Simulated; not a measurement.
Consider the formal exchange of groups at the Si–O bond: `C[O][Al]([OH])[O][SiH3]` + `N[CH2][GeH3]` → `N[CH2][GeH2][SiH3]` + `C[O][Al]([OH])[OH]`.

Calculated with an electronic-structure code (gas phase, PBE0-D4/def2-TZVP geometries, no zero-point term in ΔE). CCSD(T)/CBS adds triple-zeta CCSD(T) − MP2 to the extrapolated MP2 energy (def2 sets, frozen cores). Functionals use def2-TZVPP. For Ge outer-core shells are correlated without core-valence functions, which leaves a few kJ/mol of doubt a bond. Scalar relativity is left out up to krypton. Each species was taken in one conformer, which may not be the lowest.

(1) Is it downhill or uphill in electronic energy at CCSD(T)/CBS, and by how much? (An estimate is asked.)

(2) What do these levels give: ωB97X-V, ωB97M-V, SCS-MP2/def2-TZVPP, MP2/def2-QZVPP, MP2/CBS(def2), CCSD/CBS(def2)? (Best estimate.)

Largest T1 diagnostic among the species: 0.012.

Answers

(1) Computed: Uphill: ΔE = +21.1 kcal/mol.

(2) The program gave: ωB97X-V 21.1, ωB97M-V 21.2, SCS-MP2/def2-TZVPP 23.5, MP2/def2-QZVPP 22.1, MP2/CBS(def2) 21.8, CCSD/CBS(def2) 22.1 kcal/mol.

In def2-TZVPP, CCSD(T) changes the Hartree–Fock value by −7.7 kcal/mol (the triples alone add −1.0 kcal/mol) and MP2 changes it by −7.0 kcal/mol. From PBE to PBE0 (25 % exact exchange), in def2-TZVPP and without D4, ΔE moves by +2.1 kcal/mol. The D4 term adds −0.8 kcal/mol with B3LYP and −0.4 kcal/mol with PBE0; it sums over pairs of atoms, weighted by their polarisabilities, and B3LYP, whose exchange is more repulsive, gets the larger term.

B3LYP here is the variant with VWN-RPA as its local correlation; programs differ in this.

Wall times of runs on species here (10 to 13 atoms): PBE0-D4/def2-TZVPP single point (4 runs), 2.5 to 3.4 s each on 2 to 4 threads, plus one NVIDIA H100 GPU for one of the runs; PBE0-D4/def2-TZVP vibrational analysis (3 runs), 93 s to 2 min each on 2 to 4 threads, plus one NVIDIA H100 GPU for one of the runs. They ran on various AMD EPYC, Arm Neoverse and Intel Xeon processors. The hosts and some GPUs were shared, so the times are rough. The program was a development build.
